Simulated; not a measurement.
CH$_{4}$AlNO (`[NH2][Al]1[CH2][O]1`), relaxed with RKS PBE-D4/def2-SVP in the Gaussian-basis code of the program from a rough embedded geometry. The force threshold is 0.03 eV/Å; the program also tests the step.

Total charge 0; spin multiplicity 1.

Start:

```xyz
8

N     0.596   -1.682   -0.806
Al    0.449    0.056   -0.154
C    -0.746    1.137    0.846
O    -0.347    1.750   -0.282
H     0.939   -1.619   -1.845
H     1.440   -2.171   -0.321
H    -0.429    1.615    1.796
H    -1.902    0.913    0.766
```

```
        step  energy (eV)  largest force (eV/Å)  largest move (Å)
           1  -11220.2416                 3.467             0.000
           2  -11220.9964                 1.858             0.195
           3  -11221.2641                 1.564             0.193
           4  -11221.3880                 1.900             0.162
           5  -11221.4551                 0.142             0.200
           6  -11221.4775                 0.107             0.161
           7  -11221.4816                 0.040             0.059
8 (rejected)  -11221.4813                 0.095             0.041
           9  -11221.4821                 0.012             0.019
```

End:

```xyz
8

N     0.949   -1.499   -0.880
Al    0.101   -0.168   -0.082
C    -0.824    1.154    0.934
O    -0.434    1.445   -0.470
H     1.291   -1.477   -1.843
H     1.166   -2.396   -0.444
H    -0.326    1.805    1.685
H    -1.923    1.136    1.101
```

It took 14 s on 2 threads of an Arm Neoverse V1 on a shared host, with 0.14 GiB of host memory at the peak.
